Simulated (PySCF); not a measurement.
Which level of theory gave which numbers?

Species: C6HF5.
Structure used (PBE0-D3(BJ)/def2-TZVP), in Å, numbered top down from 1:
```xyz
12
C6HF5 angstrom
F     -1.1550    2.2787   -0.9010
C     -0.6046    1.1570   -0.4519
C     -1.3478    0.2794    0.3117
C     -0.7486   -0.8784    0.7657
F     -1.4398   -1.7394    1.5033
C      0.5732   -1.1671    0.4691
F      1.1419   -2.2786    0.9090
C      1.3037   -0.2738   -0.2997
F      2.5656   -0.5375   -0.5901
C      0.7189    0.8941   -0.7648
F      1.4261    1.7397   -1.4977
H     -2.3810    0.4943    0.5488
```

The closed-shell ground state was solved 4 times with PySCF (density fitting, gas phase), always in the pcSseg-2 basis (410 functions), with these functionals: B97-2, KT3, PBE0 and wB97X-D. Geometry: PBE0-D3(BJ)/def2-TZVP; no solvent, vibrations or thermal averaging.

```
row  total energy (Eh)  HOMO (eV)  LUMO (eV)  dipole (D)
  P          -728.4808      -9.46       0.72        1.37
  Q          -738.3127      -6.52      -1.80        1.21
  R          -727.9703      -7.70      -1.04        1.34
  S          -728.4698      -7.44      -1.07        1.33
```

**Question.** Which functional belongs to which row?

**Answer.** P = wB97X-D, Q = KT3, R = PBE0, S = B97-2. By rising HOMO–LUMO gap: KT3 (GGA) 4.72 eV; B97-2 (global hybrid, 21 % exact exchange) 6.37 eV; PBE0 (global hybrid, 25 % exact exchange) 6.66 eV; wB97X-D (range-separated hybrid) 10.18 eV. Total energies of different functionals aren't bounds to one another; each is stationary for its own functional.

Note: wB97X-D ran without an empirical dispersion term, which enters the total energy and its gradient alone.

Wall-clock times with 12 atoms in the input: B97-2/pcSseg-2 NMR shielding, 2.7 min; KT3/pcSseg-2 NMR shielding, 2.8 min; PBE0/pcSseg-2 NMR shielding, 3.1 min; wB97X-D/pcSseg-2 NMR shielding, 3.4 min. They ran on 2 threads of Intel Xeon at 2.5 GHz. The times give a sense of scale, and aren't a controlled comparison. The hosts were shared, so the times are rough.
